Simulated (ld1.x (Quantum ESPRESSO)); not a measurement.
**selenium (Se): PAW pseudisation with PBEsol, scalar-relativistic reference atom.**

| Property | Result |
| --- | --- |
| Element | Se |
| Generator | ld1.x (Quantum ESPRESSO) 7.5 |
| Type | PAW |
| Functional | PBEsol |
| Relativity | scalar-relativistic |
| Frozen core | [Ar] 3d10 |
| Valence charge | 6 |
| Reference configuration | 4s2 4p3.5 (charge +0.5) |
| Partial waves | 4s (bound): rcut 1.00, rcutus 1.35 bohr; 4s channel at -0.2 Ry: rcut 1.00, rcutus 1.35 bohr; 4p (bound): rcut 1.50, rcutus 1.70 bohr; 4p channel at 0.75 Ry: rcut 1.50, rcutus 1.70 bohr; 4d channel at -0.1 Ry: rcut 1.35, rcutus 1.65 bohr |
| Local potential | all-electron potential smoothed inside 1.40 bohr (lloc = -2) |
| Core correction | Bessel-smoothed model core, default radius (core density twice the valence density) |
| Augmentation charge | BESSEL, radius 1.15 bohr |

All-electron outer shells of the reference configuration (PBEsol, scalar-relativistic, ld1.x):

```csv
shell,level (eV),outermost node (bohr),outermost maximum (bohr)
4s,-21.91,0.70,1.51
4p,-10.79,0.74,1.77
```

Problem. Does the generator finish with these settings?

Solution. No. ld1.x (Quantum ESPRESSO) 7.5 stopped with "new_paw_hamiltonian: negative rho": the spherical valence density built from the smooth waves and the augmentation charge turned negative at some radius.

Timing: the run behind this lasted 0.17 s of wall time on one thread (processor not recorded).
